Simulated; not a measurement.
Input (CCSD(T)/def2-SVPD):

Input:
```yaml
crystal:
  periodic: [false, false, false]
  atoms:
    - {symbol: Zn, position_ang: [0.00000000, 0.00000000, 0.00000000]}
    - {symbol: F, position_ang: [-0.00000000, -0.00000000, -1.77902517]}
    - {symbol: F, position_ang: [0.00000000, 0.00000000, 1.77902517]}
basis:
  gaussian:
    orbitals: def2-SVPD
total_charge: 1
magnetization: {spin_polarized: true, initial_magnetization: 1}
correlation: {method: ccsd_t, electrons: outside_noble_gas}
output: {forces: true}
```

End of the output:

```
second order -17.38888931 eV of doubles, -0.00000000 eV of singles
coupled cluster: 0.45 GiB planned
cycle   1  -17.16534919 eV  change   -2.3e-6 eV  update   2.2e-6
cycle   2  -17.16534988 eV  change   -7.0e-7 eV  update   1.5e-6
cycle   3  -17.16534943 eV  change    4.5e-7 eV  update   1.0e-6
cycle   4  -17.16534932 eV  change    1.1e-7 eV  update   2.9e-7
perturbative correction -0.44183090 eV, -0.0162369859 hartree
the calculation of the forces begins
WARN: the results are in doubt because the forces break the atoms' symmetry
Total energy: -53784.82791465 eV, -1976.5559691977 hartree
Atom 0 at     0.000000     0.000000     0.000000 Å, force     0.000000    -0.000000    -3.824748 eV/Å
Atom 1 at    -0.000000    -0.000000    -1.779025 Å, force    -0.000000    -0.000000     1.218226 eV/Å
Atom 2 at     0.000000     0.000000     1.779025 Å, force    -0.000000     0.000000     2.606522 eV/Å
Dipole moment:     0.000000     0.000000     0.957967 e Å
In doubt: the forces break the atoms' symmetry
```

The unrestricted Hartree–Fock reference of this centrosymmetric ZnF₂⁺ is a broken-symmetry solution, with the hole localised on one fluorine (Mulliken charges −0.54 and −0.04 on the two F atoms). The dipole and the lopsided forces come from that reference: a symmetric state would have no dipole and no force on Zn. Another determinant, higher at the Hartree–Fock level, gives a lower CCSD(T) energy, −53784.896 eV.
